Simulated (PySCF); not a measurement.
C2H2BF2O (charge +1).
SMILES: `[O+]#CCB(F)F`

Torsions of this conformer, `[O+:1]#[C:2][CH2:3][B:4]([F:5])[F:6]`: C2–C3–B4–F5 1°.

The closed-shell ground state was solved at several levels (PySCF, density fitting, gas phase, non-relativistic). Isolated species at its PBE0-D3(BJ)/def2-SVP geometry (one conformer only).

| level | basis functions | HOMO (eV) | LUMO (eV) | gap (eV) |
| --- | --- | --- | --- | --- |
| PBE/pcSseg-2 | 244 | -15.25 | -9.30 | 5.95 |
| PBE0/pcSseg-1 | 112 | -17.06 | -8.23 | 8.83 |
| PBE0/def2-SVPD | 145 | -17.07 | -8.28 | 8.79 |

Q: Estimate the row for B3LYP/pcJ-1, a basis of 182 functions; the other rows only guide the guess.

A: HOMO -16.78 eV, LUMO -8.54 eV, gap 8.24 eV.

Q: Over all these levels, which gives the widest orbital gap and which the narrowest?

A: PBE0/pcSseg-1 (global hybrid, 25 % exact exchange) has the widest, 8.83 eV, and PBE/pcSseg-2 (GGA) the narrowest, 5.95 eV. Functional and basis both differ between the two, so the spread mixes both effects.

Wall times with 8 atoms in the input: PBE0/pcSseg-1 NMR shielding, 6.7 s; TDDFT PBE0/def2-SVPD, 19 s; B3LYP/pcJ-1 indirect spin-spin coupling, 21 s; PBE/pcSseg-2 NMR shielding, 29 s. They ran on one thread of Arm Neoverse N1 (where recorded). Each time covers all that its run computed. Some hosts were shared, so the times are rough.
